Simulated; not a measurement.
Ni20+, 8 electrons, occupied as 1s1 2s2 2p4 3p1 (not the ground configuration).

All-electron calculation, Dirac Kohn-Sham, BLYP, spin-unpolarised, spherical densities, point nucleus; open shells fill j = l - 1/2 first. Program: a radial shooting solver on a logarithmic mesh with Libxc functionals.

Energy parts (eV):
| part | energy |
|---|---|
| total | -24911.333 |
| kinetic | 25394.403 |
| electron-nucleus | -53365.312 |
| Hartree | 3824.326 |
| exchange-correlation | -764.749 |

Orbitals (lengths in bohr, moments of r in powers of bohr; <r^-3> diverges for s and p1/2):
orbital  occ.  eigenvalue (eV)  <r^-3>  small-component weight
1s1/2       1        -9520.251       -                1.04e-02
2s1/2       2        -1907.134       -                2.20e-03
2p1/2       2        -1822.657       -                2.20e-03
2p3/2       2        -1800.735   739.6                2.17e-03
3p1/2       1        -723.6696       -                8.03e-04
3p3/2       0        -718.3435   180.8                7.96e-04

The highest occupied level is 3p1/2 at -723.67 eV. The density falls to 0.001 e/bohr^3 at r = 1.23 bohr.

Cost: the run behind this took 0.06 s (wall time) on one thread (processor not recorded).
